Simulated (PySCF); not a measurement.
A side-by-side comparison of computed properties.

First species: GeH2Me(NMeEt), C₄H₁₃GeN.
SMILES: `[H][Ge]([H])([CH3])[N](C)CC`

Second species: N-methylvaleramide, C6H13NO.
Bonds: C1–C2, C2–C3, C3–C4, C4–C5, C5–O6 (double), C5–N7, N7–C8. Hydrogens: H9, H10, H11 on C1; H12, H13 on C2; H14, H15 on C3; H16, H17 on C4; H18 on N7; H19, H20, H21 on C8.

Levels: B3LYP/def2-SVPD for HOMO energy, LUMO energy, HOMO–LUMO gap and static isotropic polarisability; TDDFT B3LYP/def2-SVPD for lowest singlet excitation. Geometries: PBE0-D3(BJ)/def2-SVP. Each species is one conformer at its optimised geometry, gas phase, non-relativistic unless stated. Electronic properties by PySCF.

Dipoles, sizes and rotational constants follow the conformer. The torsions of the flexible species, by atom-mapped SMILES:
- `[CH3:1][CH2:2][CH2:3][CH2:4][C:5](=[O:6])[NH:7][CH3:8]`: C1–C2–C3–C4 180°, C2–C3–C4–C5 -174°, C3–C4–C5–O6 14°, C4–C5–N7–C8 -178°

Values for the first species:

- HOMO energy: -5.79 eV
- LUMO energy: 0.27 eV
- HOMO–LUMO gap: 6.06 eV
- Lowest singlet excitation: 5.21 eV
- Static isotropic polarisability: 91.7 au

Estimate the same properties for the second species, and the change in each.

```csv
property,first,second,second less first
HOMO energy,-5.79 eV,-7.07 eV,-1.28 eV
LUMO energy,0.27 eV,0.17 eV,-0.10 eV
HOMO–LUMO gap,6.06 eV,7.24 eV,+1.18 eV
lowest singlet excitation,5.21 eV,5.75 eV,+0.54 eV
static isotropic polarisability,91.7 au,88.1 au,-3.6 au
```

On the first: S1 lies 0.85 eV below the HOMO–LUMO gap; its leading configuration is HOMO→LUMO, weight 0.92. No computed singlet falls in the visible range (750 to 380 nm, 1.65 to 3.26 eV); S1 lies 1.95 eV above its blue end. The calculation is non-relativistic and has no spin–orbit coupling, an omission that weighs most on germanium.

On the second: No computed singlet falls in the visible range (750 to 380 nm, 1.65 to 3.26 eV); S1 lies 2.49 eV above its blue end. The polarisability is 13.06 Å³ as a volume (1 au = 0.148185 Å³), or 1.38 au for each of the 64 electrons.

Cost: of two timed runs behind this (TDDFT B3LYP/def2-SVPD; inputs of 19 to 21 atoms), the shorter took 86 s of wall time and the longer 2.2 min, on one thread of AMD EPYC (where recorded). Some hosts were shared with other jobs.
